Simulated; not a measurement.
Fractional charge and spin in the 6p shell of radium: the spin-up occupation runs from 2 to 3 and the spin-down occupation from 2 to 3; the fullest corner is Ra, [Hg] 7s2 6p(up 3, down 3). Method: scalar-relativistic Kohn-Sham, PBE, spin-polarised, spherical densities, finite nucleus; Fermi nuclear charge, rms radius of each element as measured or else 0.836 A^(1/3) + 0.57 fm; computed with a radial shooting solver on a logarithmic mesh with Libxc functionals. Energy (eV) above the fullest corner. The planes named below are the two flat planes that join the four corners, with an edge along up + down = one added electron.

down \ up,2,2.5,3
2,50.767,34.542,20.626
2.5,34.542,20.808,9.277
3,20.626,9.277,0.000

Corners above the fullest one (they belong to Ra+ and the next ion): (up 3, down 2) 20.626 eV, (up 2, down 3) 20.626 eV, (up 2, down 2) 50.767 eV. With half an added electron in each spin the energy lies 0.183 eV from the planes, and with half an added electron in spin up alone -1.154 eV. The planes are only a guide here: the flat-plane condition holds for ground states with one frontier orbital, while this shell lies below other occupied shells, so the corners above the fullest one are inner-hole states and not the ground states of those ions.

Time and hardware: 6 timed runs behind this took 0.53 to 0.56 s of wall time each (median 0.54 s), on one thread (processor not recorded).
